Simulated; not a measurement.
`CB(C)[SiH2]N` + `N[SiH](N)O` → `N[SiH2]N[SiH](N)O` + `CBC`  (cleavage of the Si–B bond)

Calculated with an electronic-structure code (gas phase, PBE0-D4/def2-TZVP geometries, no zero-point term in ΔE). CBS: MP2 limit from def2 TZ/QZ plus the TZ coupled-cluster correction, frozen cores. Functionals use def2-TZVPP. B3LYP here is the variant with VWN-RPA as its local correlation; programs differ in this. One conformer a species, not always the lowest.

`CB(C)[SiH2]N`:

```xyz
15

C    -0.548    0.998    1.304
B     0.153    0.586   -0.030
C     0.847    1.671   -0.918
Si    0.213   -1.349   -0.639
N    -0.716   -2.540    0.214
H    -0.842    2.051    1.359
H     0.221    0.854    2.081
H    -1.386    0.362    1.600
H     1.639    1.311   -1.579
H     0.047    2.044   -1.578
H     1.203    2.542   -0.359
H    -0.234   -1.426   -2.063
H     1.646   -1.780   -0.600
H    -0.544   -2.699    1.194
H    -1.699   -2.625    0.013
```

`N[SiH](N)O`:

Cartesian coordinates in Å:
```
N -1.035 -0.404 -0.943
Si 0.458 -0.015 -0.199
N 0.079 1.224 0.911
O 1.089 -1.432 0.358
H -1.102 -1.212 -1.539
H -1.641 0.336 -1.260
H 1.562 0.509 -1.038
H -0.717 1.157 1.524
H 0.800 1.813 1.293
H 0.506 -1.975 0.894
```

`N[SiH2]N[SiH](N)O`:

Z-matrix (Å, degrees):
```
Si
N 1 1.714
N 1 1.738 2 108.0
H 1 1.490 2 106.5 3 124.1
H 1 1.487 2 115.3 3 -114.9
Si 2 1.732 1 127.8 3 48.0
H 2 1.010 1 116.3 3 -137.4
H 3 1.010 1 117.2 2 -151.7
H 3 1.010 1 118.6 2 72.5
N 6 1.709 2 106.9 1 -145.6
O 6 1.637 2 105.4 1 -18.6
H 6 1.483 2 115.2 1 99.2
H 10 1.008 6 121.2 2 59.1
H 10 1.007 6 119.2 2 -155.5
H 11 0.972 6 114.5 2 -13.7
```

`CBC`:

Z-matrix (Å, degrees):
```
C
B 1 1.558
H 1 1.093 2 113.7
H 1 1.102 2 105.5 3 114.6
H 1 1.092 2 115.1 3 -128.0
C 2 1.557 1 123.5 3 143.0
H 2 1.204 1 118.3 3 -36.9
H 6 1.102 2 105.4 1 -101.6
H 6 1.093 2 113.8 1 143.8
H 6 1.093 2 115.0 1 15.7
```

CCSD(T)/CBS gives -111.1 kJ/mol.

Another level gave -117.1 kJ/mol. Which?
A. HF/def2-TZVPP
B. B3LYP/def2-TZVPP
C. B3LYP-D4/def2-TZVPP
D. PBE/def2-TZVPP

A. HF/def2-TZVPP -117.1, PBE -94.9, B3LYP-D4 -112.0, B3LYP -106.9 kJ/mol.

Largest T1 diagnostic among the species: 0.011.

From PBE to PBE0 (25 % exact exchange), in def2-TZVPP and without D4, ΔE moves by −5.8 kJ/mol. The D4 term adds −5.1 kJ/mol with B3LYP and −2.7 kJ/mol with PBE0; it sums over pairs of atoms, weighted by their polarisabilities, and B3LYP, whose exchange is more repulsive, gets the larger term.

CCSD(T)/CBS has its own doubt, a few kJ/mol and more with outer-core shells, so smaller differences from it don't rank the levels.

Wall times of runs on species here (10 to 15 atoms): PBE0-D4/def2-TZVPP single point (4 runs), 3 to 3.8 s each on 2 to 4 threads, plus one NVIDIA H100 GPU for one of the runs; B3LYP-D4/def2-TZVPP single point (4 runs), 4.4 to 6.5 s each on 2 to 4 threads, plus one NVIDIA H100 GPU for one of the runs; PBE0-D4/def2-TZVP relaxation (4 runs), 31 to 60 s each on 2 to 4 threads, plus one NVIDIA H100 GPU for one of the runs; CCSD(T)/def2-TZVPP single point (4 runs), 12 s to 7.3 min each on 2 to 4 threads, plus one NVIDIA H100 GPU for one of the runs; PBE0-D4/def2-TZVP vibrational analysis (3 runs), 88 s to 3.1 min each on 2 to 4 threads. The processor was AMD EPYC 7R13 (where recorded). Some hosts and some GPUs were shared, so the times are rough. The program was a development build.
